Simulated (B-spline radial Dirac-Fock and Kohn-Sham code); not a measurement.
## The Md-like isoelectronic sequence (101 electrons), Z = 101 to 110

Level of theory: multi-electron Dirac-Fock with separately optimised hole states, Breit and Lamb-shift corrections added in first order; a radial finite-basis atomic code. Binding energies in eV, tabulated ground configurations. The model has no electron correlation.

```
 ion  configuration   3d3/2   4p1/2     5s  5d5/2  outermost level  NIST ionisation energy
  Md  [Rn] 5f13 7s2  4895.5  1830.1  479.2  149.3        5.40 (7s)             6.58 ± 0.07
 No⁺  [Rn] 5f14 7s1  5041.9  1906.4  505.2  162.2       11.83 (7s)            12.93 ± 0.04
Lr²⁺  [Rn] 5f14 7s1  5200.8  1995.1  542.2  184.7       20.58 (7s)             21.8 ± 0.04
Rf³⁺  [Rn] 5f14 7s1  5364.1  2088.2  581.9  209.3       30.54 (7s)            31.87 ± 0.04
Db⁴⁺  [Rn] 5f14 6d1  5528.8  2182.7  621.5  233.0       42.75 (6d)                43 ± 1.9
Sg⁵⁺  [Rn] 5f14 6d1  5699.8  2283.6  665.8  260.7       57.06 (6d)              59.3 ± 0.5
Bh⁶⁺  [Rn] 5f14 6d1       ?       ?      ?      ?                ?                       ?
Hs⁷⁺  [Rn] 5f14 6d1  6053.5  2497.7  761.3  320.9       89.09 (6d)              91.7 ± 0.5
Mt⁸⁺  [Rn] 5f14 6d1  6236.1  2610.9  812.3  353.1       106.7 (6d)               109 ± 2.2
Ds⁹⁺  [Rn] 5f14 6d1  6422.3  2728.2  865.6  386.7       125.3 (6d)               128 ± 2.2
```

Question: Fill in the row of Bh⁶⁺.

Answer: 3d3/2 5874.8, 4p1/2 2388.6, 5s 712.4, 5d5/2 290.1, outermost 72.53 (6d), NIST 74.9 ± 0.5 eV.

NIST's values are for the lowest levels; a dash marks a value that is missing or belongs to another shell. Their kind here: semi-empirical, theoretical. Where a p, d or f shell is open in either ion the computed value averages over both j values and all terms, while the table refers to the lowest levels; that difference holds spin-orbit splitting (largest in heavy or highly charged ions), term energies where several electrons share open shells, and correlation, and it can reach 10 % or more.
